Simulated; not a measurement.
Reactions of `ClC[SiH2][SeH]`.

Computed with an electronic-structure code on PBE0-D4/def2-TZVP structures; ΔE is electronic, products minus reactants. CCSD(T)/CBS is the MP2 limit (def2-TZVPP, def2-QZVPP) plus CCSD(T) − MP2 in def2-TZVPP, frozen cores. This one scheme is used for every species. Functionals use def2-TZVPP. def2 core potentials past Kr. For Br, Ge, In, Se, Te, Ti outer-core shells are correlated without core-valence functions, which leaves a few kJ/mol of doubt a bond. Scalar relativity is left out up to krypton. One conformer a species, not always the lowest. Close contacts that the SMILES don't draw, and that count in the energies: Se···Al 2.70 Å in `[AlH2][CH2][SiH2][SeH]`.

```tsv
reaction	CCSD/CBS(def2) (kJ/mol)	ωB97M-V (kJ/mol)
`ClC[SiH2][SeH]` + `[SiH3][In]([Cl])[Cl]` → `[SiH3][SiH2]CCl` + `[Cl][In]([Cl])[SeH]`	5	9
`ClC[SiH2][SeH]` + `[F][Ti]([F])([Cl])[Cl]` → `ClC[SiH2]Cl` + `[F][Ti]([F])([Cl])[SeH]`	13	13
`ClC[SiH2][SeH]` + `[CH3][AlH2]` → `[AlH2][CH2][SiH2][SeH]` + `CCl`	-54	-57
`ClC[SiH2][SeH]` + `[OH][GeH3]` → `[OH][GeH2][CH2]Cl` + `[SiH3][SeH]`	6	9
`ClC[SiH2][SeH]` + `[SiH3][TeH]` → `[SiH3][Te]CCl` + `[SiH3][SeH]`	44	49
`ClC[SiH2][SeH]` + `P[SiH2]Cl` → `P[SiH2][SeH]` + `ClC[SiH2]Cl`	-3	-3
`ClC[SiH2][SeH]` + `OC[SiH2]Br` → `OC[SiH2][SeH]` + `ClC[SiH2]Br`	9	10
`ClC[SiH2][SeH]` + HCl → `Cl[SiH2][SeH]` + `CCl`	-97	-96
```

Task: Give the CCSD(T)/CBS values in the same order. (Estimate.)

Result: The calculation gave: 4, 11, -57, 6, 42, -3, 10, -95 kJ/mol.

Largest T1 diagnostic: 0.024, for `[F][Ti]([F])([Cl])[Cl]`.

Wall-clock times of runs on species here (2 to 11 atoms): PBE0-D4/def2-TZVPP single point (22 runs), 0.2 to 7.5 s each; wB97M-V/def2-TZVPP single point (22 runs), 0.8 to 23 s each; CCSD(T)/def2-QZVPP single point (4 runs), 0.95 s to 6.2 min each; CCSD(T)/def2-TZVPP single point (22 runs), 0.25 s to 5.1 min each. They ran on 2 to 4 threads of various AMD EPYC, Arm Neoverse and Intel Xeon processors (where recorded). Some hosts were shared with other jobs. The program was a development build.
